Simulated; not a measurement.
Reactions of C₈H₁₈, SMILES `CCCCC(C)CC`.

Calculated with an electronic-structure code (gas phase, PBE0-D4/def2-TZVP geometries, no zero-point term in ΔE). CBS: MP2 limit from def2 TZ/QZ plus the TZ coupled-cluster correction, frozen cores. This one scheme is used for every species, atoms too. DFT in def2-TZVPP. Open shells (•) are unrestricted, without spin–orbit coupling. Spin–orbit coupling would lower the free atoms: a little for C. Each species was taken in one conformer, which may not be the lowest.

```json
{"reaction": "`CCCCC(C)CC` → 8 C• + 18 H•", "CCSD(T)/CBS(def2) (kcal/mol)": "2478.9"}
{"reaction": "`CCCCC(C)CC` + H₂O → `CCO` + `CCCCCC`", "CCSD(T)/CBS(def2) (kcal/mol)": "?"}
{"reaction": "`CCCCC(C)CC` + CH₃OH → `CCCOC` + `CCC(C)C`", "CCSD(T)/CBS(def2) (kcal/mol)": "?"}
{"reaction": "`CCCCC(C)CC` + H₂O → `CCCCC(O)CC` + CH₄", "CCSD(T)/CBS(def2) (kcal/mol)": "6.7"}
{"reaction": "`CCCCC(C)CC` + CH₄ → `CCCCC(C)C` + `CC`", "CCSD(T)/CBS(def2) (kcal/mol)": "?"}
{"reaction": "`CCCCC(C)CC` + CH₄ → `CCCC(C)CC` + `CC`", "CCSD(T)/CBS(def2) (kcal/mol)": "1.9"}
{"reaction": "`CCCCC(C)CC` → `CCC(C)CC(C)C`", "CCSD(T)/CBS(def2) (kcal/mol)": "-1.5"}
{"reaction": "`CCCCC(C)CC` + `O[SiH2]O[SiH](O)O` → `CO[SiH](O)O[SiH2]O` + `CCCCC(C)C`", "CCSD(T)/CBS(def2) (kcal/mol)": "12.4"}
{"reaction": "`CCCCC(C)CC` + `CCC` → `CCCCCC` + `CCC(C)C`", "CCSD(T)/CBS(def2) (kcal/mol)": "0.3"}
{"reaction": "`CCCCC(C)CC` → `CC(C)CC(C)(C)C`", "CCSD(T)/CBS(def2) (kcal/mol)": "-1.4"}
```

Problem. Fill in the missing values. (An estimate is asked.)

Solution. The calculation gave: `CCCCC(C)CC` + H₂O → `CCO` + `CCCCCC`: +13.2 kcal/mol; `CCCCC(C)CC` + CH₃OH → `CCCOC` + `CCC(C)C`: +6.0 kcal/mol; `CCCCC(C)CC` + CH₄ → `CCCCC(C)C` + `CC`: +1.3 kcal/mol.

Largest T1 diagnostic: 0.012, for `O[SiH2]O[SiH](O)O`.

Wall-clock times of runs on species here (3 to 26 atoms): PBE0-D4/def2-TZVPP single point (17 runs), 0.2 to 21 s each on 2 to 6 threads, plus one NVIDIA H100 GPU for 10 of the runs; PBE0-D4/def2-TZVP vibrational analysis (7 runs), 0.8 s to 3.6 min each on 2 to 4 threads. They ran on AMD EPYC 7R13 or Arm Neoverse V1 (where recorded). Some hosts and some GPUs were shared with other jobs. The program was a development build.
